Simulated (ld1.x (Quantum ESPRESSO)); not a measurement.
PBE TM dataset for samarium (Sm), scalar-relativistic all-electron reference.

```json
{
 "Element": "samarium (Sm)",
 "Generator": "ld1.x (Quantum ESPRESSO) 7.5",
 "Type": "norm-conserving Troullier–Martins (Kleinman–Bylander form)",
 "Functional": "PBE",
 "Relativity": "scalar-relativistic",
 "Frozen core": "[Kr] 4d10",
 "Valence charge": "16",
 "Reference configuration": "4f6 5s2 5p6 5d0 6s2 6p0",
 "Partial waves": "5s (bound): rc 1.55 bohr; 5d (bound, empty): rc 2.40 bohr; 4f (bound): rc 0.75 bohr; 5p (bound): rc 1.45 bohr",
 "Local potential": "the p channel",
 "Core correction": "none"
}
```

Occupied shells without a wave of their own: 6s. They enter only through the test configuration that unscreens the potential.

What does a ghost test show?

No extra level below or beside the all-electron valence levels (s, d, f, p tested).

Its largest configuration-test error is -1888 meV (4f4 5s2 5p6 5d0 6s0 6p0), which is poor. 1 of 7 tests not solved or not reliable. Not counted: 4f6 5s2 5p6 5d0 6s0 6p2 (solver errors, printed error -11.1 eV).

Run time: the calculation behind this took 1.9 s of wall time on one thread (processor not recorded).
